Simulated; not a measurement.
Molecular dynamics of H6O2Si2

The input (input.yaml):

```yaml
crystal:
  periodic: [false, false, false]
  atoms:
    - { symbol: Si, position_ang: [-0.218733, -0.091301, 0.160657] }
    - { symbol: H, position_ang: [-0.085198, 0.02648, 1.645283] }
    - { symbol: O, position_ang: [1.277042, -0.345366, -0.53582] }
    - { symbol: Si, position_ang: [2.505809, -1.399041, -0.947316] }
    - { symbol: H, position_ang: [1.947855, -2.631799, -1.611168] }
    - { symbol: H, position_ang: [3.429443, -0.698245, -1.902019] }
    - { symbol: H, position_ang: [3.276331, -1.817557, 0.276397] }
    - { symbol: O, position_ang: [-0.850221, 1.373313, -0.331979] }
    - { symbol: H, position_ang: [-1.064947, 1.441991, -1.278221] }
    - { symbol: H, position_ang: [-1.10998, -1.241175, -0.233816] }
basis:
  gaussian: { orbitals: def2-SVP }
hamiltonian:
  xc: pbe
md:
  timestep: 0.5
  n_steps: 500
  ensemble: nve
  temperature: 200.0
  initial_velocities: maxwell_boltzmann
  seed: 35307
```

Run as:

```bash
$ dft run input.yaml --threads 2 --pin off --max-ram 3072MiB --backend cpu --events-out ev --progress --plain --runs-dir out
```

It starts from a relaxed structure.

Output, in part (step lines, the closing report, with atoms numbered from 0):

```
md step     0: t =     0.00 fs  T =   200.0 K  F+E_penalty+E_count = -19928.84897004 eV  E_kin = 0.206816 eV  conserved = -19928.64215404 eV  (25 SCF iters)
md step     1: t =     0.50 fs  T =   198.4 K  F+E_penalty+E_count = -19928.84725339 eV  E_kin = 0.205111 eV  conserved = -19928.64214271 eV  (28 SCF iters)
md step     2: t =     1.00 fs  T =   193.6 K  F+E_penalty+E_count = -19928.84232434 eV  E_kin = 0.200219 eV  conserved = -19928.64210555 eV  (28 SCF iters)
md step     3: t =     1.50 fs  T =   186.4 K  F+E_penalty+E_count = -19928.83477991 eV  E_kin = 0.192726 eV  conserved = -19928.64205364 eV  (27 SCF iters)
md step     4: t =     2.00 fs  T =   177.4 K  F+E_penalty+E_count = -19928.82546021 eV  E_kin = 0.183462 eV  conserved = -19928.64199772 eV  (28 SCF iters)
md step     5: t =     2.50 fs  T =   167.6 K  F+E_penalty+E_count = -19928.81525534 eV  E_kin = 0.173305 eV  conserved = -19928.64195015 eV  (28 SCF iters)
md step     6: t =     3.00 fs  T =   157.6 K  F+E_penalty+E_count = -19928.80492456 eV  E_kin = 0.163007 eV  conserved = -19928.64191740 eV  (28 SCF iters)
md step     7: t =     3.50 fs  T =   148.1 K  F+E_penalty+E_count = -19928.79499746 eV  E_kin = 0.153098 eV  conserved = -19928.64189955 eV  (28 SCF iters)
[... lines left out ...]
md step   497: t =   248.50 fs  T =   140.6 K  F+E_penalty+E_count = -19928.78742408 eV  E_kin = 0.145413 eV  conserved = -19928.64201129 eV  (28 SCF iters)
md step   498: t =   249.00 fs  T =   143.3 K  F+E_penalty+E_count = -19928.79022545 eV  E_kin = 0.148196 eV  conserved = -19928.64202942 eV  (28 SCF iters)
md step   499: t =   249.50 fs  T =   144.6 K  F+E_penalty+E_count = -19928.79160376 eV  E_kin = 0.149560 eV  conserved = -19928.64204399 eV  (28 SCF iters)
md step   500: t =   250.00 fs  T =   144.4 K  F+E_penalty+E_count = -19928.79133919 eV  E_kin = 0.149291 eV  conserved = -19928.64204832 eV  (26 SCF iters)
Total energy: -19928.79137855 eV, -732.3695749418 hartree
Atom 0 at    -0.291011    -0.073921     0.211723 Å, force     0.641722    -0.398086    -0.360449 eV/Å
Atom 1 at    -0.065618     0.116872     1.672901 Å, force    -0.010332     0.080601     0.069173 eV/Å
Atom 2 at     1.100488    -0.659388    -0.516047 Å, force    -0.235113    -0.103973     0.349914 eV/Å
Atom 3 at     2.565858    -1.305829    -0.970752 Å, force    -0.223130     0.645789    -0.524717 eV/Å
Atom 4 at     2.349135    -2.479221    -1.897062 Å, force     0.042043    -0.016789     0.181659 eV/Å
Atom 5 at     3.227767    -0.197517    -1.766014 Å, force     0.167468    -0.256493     0.083345 eV/Å
Atom 6 at     3.429871    -1.680249     0.194441 Å, force    -0.015258    -0.092645     0.101179 eV/Å
Atom 7 at    -0.669184     1.425634    -0.395565 Å, force    -0.068625     0.224378     0.349221 eV/Å
Atom 8 at    -0.954223     1.510248    -1.315184 Å, force    -0.049601    -0.096191    -0.246548 eV/Å
Atom 9 at    -1.323869    -1.118050    -0.067023 Å, force    -0.249174     0.013409    -0.002777 eV/Å
Dipole moment:    -0.087507    -0.077275    -0.193685 e Å
```

The steps, from the saved trajectory:

```
time (fs)  T (K)  potential energy less start (eV)  conserved less start (meV/atom)
        0    200                             0.000                             0.00
        8     84                             0.120                             0.02
       16    117                             0.086                             0.01
       24    169                             0.033                             0.01
       32     77                             0.127                             0.02
       40    104                             0.100                             0.02
       48    146                             0.056                             0.01
       56     54                             0.152                             0.03
       64     97                             0.106                             0.02
       72    114                             0.089                             0.02
       80     33                             0.173                             0.03
       88    113                             0.090                             0.02
       96     75                             0.129                             0.03
      104     46                             0.159                             0.03
      112    123                             0.080                             0.02
      120     80                             0.124                             0.03
      128     74                             0.130                             0.03
      136    147                             0.055                             0.02
      144     83                             0.122                             0.03
      152     83                             0.121                             0.03
      160    161                             0.040                             0.02
      168     88                             0.116                             0.03
      176    109                             0.094                             0.02
      184    137                             0.065                             0.02
      192     96                             0.107                             0.03
      200    104                             0.100                             0.03
      208    123                             0.080                             0.02
      216     93                             0.111                             0.03
      224    137                             0.065                             0.02
      232    115                             0.088                             0.02
      240    101                             0.103                             0.02
      248    137                             0.065                             0.02
```

All steps were run. The conserved energy stayed within 0.042 meV per atom of its start (net change 0.011 meV per atom), so the integration is sound. Over the second half the temperature averaged 0.57 of the 200 K drawn at the start: a run that starts near a minimum puts about half its kinetic energy into the potential. A run of 0.25 ps of so small a system gives no equilibrium averages.

The same pairs are bonded in the first frame and the last. Pairs count as bonded within 1.25 times the sum of covalent radii (0.12 Å more for H–H).

Last frame:

```xyz
10
Properties=species:S:1:pos:R:3
Si -0.291 -0.074 0.212
H -0.066 0.117 1.673
O 1.101 -0.659 -0.516
Si 2.566 -1.306 -0.971
H 2.349 -2.479 -1.897
H 3.228 -0.198 -1.766
H 3.430 -1.680 0.194
O -0.669 1.426 -0.396
H -0.954 1.510 -1.315
H -1.324 -1.118 -0.067
```

Run time: 12 min on 2 threads of Arm Neoverse V1, on a shared host, peak memory 0.12 GiB.
